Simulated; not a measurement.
Results of a calculation; reference values are marked as such.
Question: Sg IV, configuration [Hg] 5f14 6p5.5 6d3 7d0.5 (fractional occupations, a model configuration). Code: a radial shooting solver on a logarithmic mesh with Libxc functionals. Model: Dirac Kohn-Sham, PBE, spin-unpolarised, spherical densities, finite nucleus; open shells fill j = l - 1/2 first; Fermi nuclear charge, rms radius 5.97 fm (estimated from 0.836 A^(1/3) + 0.57 fm). Some entries of the table are withheld. Estimate them.

orbital  occ.  eigenvalue (eV)  <1/r> (bohr^-1)  <r^2> (bohr^2)
1s1/2       2        -165148.0            162.6       0.0001705
2s1/2       2        -32702.95            42.71        0.002446
2p1/2       2        -31772.17            42.99        0.001613
2p3/2       4        -23801.41            26.91        0.002764
3s1/2       2        -8639.701            15.19         0.01601
3p1/2       2              (1)            15.16         0.01410
3p3/2       4              (2)            10.88         0.02008
3d3/2       4        -5593.389            10.79         0.01479
3d5/2       6        -5246.533            10.07         0.01633
4s1/2       2        -2405.140            6.495         0.07237
4p1/2       2        -2191.981              (3)         0.07072
4p3/2       4        -1662.221              (4)         0.09542
4d3/2       4        -1328.484            4.774         0.09162
4d5/2       6        -1238.179            4.522         0.09888
4f5/2       6        -798.8143            4.298         0.08676
4f7/2       8        -772.9029            4.203         0.09001
5s1/2       2        -606.3172            2.978          0.2874
5p1/2       2        -514.5020              (5)          0.3018
5p3/2       4        -370.1521              (6)          0.4067
5d3/2       4        -236.1417            2.091          0.4749
5d5/2       6        -215.1607            1.987          0.5153
6s1/2       2        -121.0746            1.270           1.304
6p1/2       2         -91.1764            1.153           1.548
6p3/2     3.5         -65.5598           0.9155           2.249
5f5/2       6         -62.6805            1.546          0.8516
5f7/2       8         -58.9598            1.503          0.8998
6d3/2       3         -32.7341           0.6748             (7)
7s1/2       0         -31.6043           0.5077           7.074
6d5/2       0         -30.7327           0.6374             (8)
7p1/2       0         -24.5935           0.4386           9.373
7p3/2       0         -20.6608           0.3705           12.83
7d3/2     0.5         -13.2252              (9)           23.76
7d5/2       0         -12.8422             (10)           25.20

Answer: 
(1) 3p1/2 eigenvalue (eV): -8194.282
(2) 3p3/2 eigenvalue (eV): -6291.642
(3) 4p1/2 <1/r> (bohr^-1): 6.403
(4) 4p3/2 <1/r> (bohr^-1): 4.944
(5) 5p1/2 <1/r> (bohr^-1): 2.871
(6) 5p3/2 <1/r> (bohr^-1): 2.304
(7) 6d3/2 <r^2> (bohr^2): 4.034
(8) 6d5/2 <r^2> (bohr^2): 4.466
(9) 7d3/2 <1/r> (bohr^-1): 0.2758
(10) 7d5/2 <1/r> (bohr^-1): 0.2683

Cost: the run behind this took 0.46 s of wall time on one thread (processor not recorded).
